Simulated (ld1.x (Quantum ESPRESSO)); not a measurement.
**Reading a pseudo-wave (U)**

Columns: radius, all-electron u(r) and pseudo u(r) of the 7s shell (level -4.25 eV) of uranium in the configuration [Xe] 4f14 5d10 5f3 6s2 6p6 6d1.5 7s1.5 7p0; LDA (PZ), scalar-relativistic, ultrasoft scheme, ld1.x (Quantum ESPRESSO) 7.5.

```tsv
r (bohr)	all-electron	pseudo
0.160	0.0056	-0.2380
0.320	-0.0591	-0.4513
0.480	0.1598	-0.6188
0.640	0.1249	-0.7253
0.800	-0.0489	-0.7639
0.960	-0.2002	-0.7360
1.120	-0.2701	-0.6507
1.280	-0.2614	-0.5224
1.440	-0.1972	-0.3686
1.600	-0.1016	-0.2064
1.760	0.0065	-0.0505
1.920	0.1145	0.0889
2.080	0.2146	0.2066
2.240	0.3026	0.3021
2.400	0.3771	0.3779
2.560	0.4377	0.4379
2.720	0.4851	0.4851
2.880	0.5205	0.5205
3.040	0.5455	0.5455
3.200	0.5612	0.5612
3.360	0.5691	0.5691
3.520	0.5704	0.5704
3.680	0.5662	0.5662
3.840	0.5575	0.5575
4.000	0.5452	0.5452
4.160	0.5301	0.5301
```

(1) How many radial nodes do the two functions have?

(2) At about which radius was the pseudo-wave matched?

(3) Is the pseudo-wave norm-conserving?

Results:

(1) The all-electron 7s function has n − l − 1 = 6 (the table is too coarse to show those close to the nucleus); the pseudo-wave has 1, since 1 lower shell of the same l stays in the valence.

(2) 2.75 bohr. The columns agree to 0.0005 from 2.56 bohr on; several derivatives are matched, so the curves merge somewhat inside the radius.

(3) No, it belongs to an ultrasoft set: the norm inside the radius is not constrained, and the difference is carried by the augmentation charge.

The calculation behind this took 2.8 s of wall time on one thread (processor not recorded).
